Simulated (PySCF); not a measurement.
C₄H₄F₂O₂, SMILES C=C1OC(C(F)F)O1. Atoms are numbered in the order given.

```xyz
12

C      2.9620    -0.3945     0.0000
C      1.6935    -0.0094     0.0000
O      0.8067     0.2651    -1.0189
C     -0.1398     0.5661     0.0000
C     -1.3354    -0.3723     0.0000
F     -2.0802    -0.1149    -1.0995
F     -2.0802    -0.1149     1.0995
O      0.8067     0.2651     1.0189
H      3.4773    -0.5507     0.9464
H      3.4773    -0.5507    -0.9464
H     -0.4737     1.6195     0.0000
H     -1.0273    -1.4318     0.0000
```
Charge 0, spin multiplicity 1.

The structure is a stationary point at B3LYP-D3(BJ)/def2-SVP. The structure was generated by enumeration, and PubChem lists no compound with its InChIKey, so it may never have been made. One conformer was computed; it need not be the lowest.

Level of theory: B3LYP-D3(BJ)/def2-SVP (PySCF).

Frequencies are harmonic and unscaled.

Computed vibrational spectrum:
| mode | ν (cm⁻¹) | IR (km/mol) | moving atoms (share of kinetic energy) |
|---|---|---|---|
| 1 | 77 | 1.6 | F 56 %, C 20 %, O 16 %, H 8 % |
| 2 | 100 | 0.1 | C 45 %, O 29 %, F 13 %, H 13 % |
| 3 | 180 | 0.3 | O 47 %, F 44 % |
| 4 | 351 | 1.1 | F 54 %, O 23 %, C 21 % |
| 5 | 359 | 1.2 | H 30 %, C 29 %, O 26 %, F 15 % |
| 6 | 416 | 37.0 | C 60 %, H 20 %, F 13 % |
| 7 | 510 | 0.0 | O 40 %, F 27 %, C 20 %, H 13 % |
| 8 | 585 | 3.9 | F 77 %, C 20 % |
| 9 | 654 | 0.0 | H 95 % |
| 10 | 656 | 0.7 | C 64 %, O 20 %, H 15 % |
| 11 | 760 | 79.8 | H 67 %, C 33 % |
| 12 | 827 | 31.7 | C 51 %, O 35 %, H 13 % |
| 13 | 894 | 20.9 | H 52 %, O 25 %, C 23 % |
| 14 | 1013 | 8.4 | C 48 %, O 42 %, H 10 % |
| 15 | 1035 | 105.2 | O 85 %, C 11 % |
| 16 | 1105 | 43.9 | C 70 %, O 21 % |
| 17 | 1146 | 277.8 | C 59 %, F 27 %, O 9 % |
| 18 | 1147 | 123.2 | C 53 %, F 29 %, H 18 % |
| 19 | 1172 | 0.1 | H 46 %, C 40 % |
| 20 | 1175 | 98.4 | H 51 %, C 40 % |
| 21 | 1314 | 59.6 | H 77 %, C 20 % |
| 22 | 1333 | 77.3 | C 45 %, H 41 %, O 14 % |
| 23 | 1381 | 0.7 | H 84 %, C 14 % |
| 24 | 1385 | 6.3 | H 74 %, C 23 % |
| 25 | 1464 | 2.6 | C 51 %, H 48 % |
| 26 | 1811 | 434.8 | C 95 % |
| 27 | 3065 | 27.7 | H 92 %, C 8 % |
| 28 | 3089 | 39.9 | H 92 %, C 8 % |
| 29 | 3189 | 13.7 | H 95 % |
| 30 | 3298 | 0.9 | H 89 %, C 11 % |
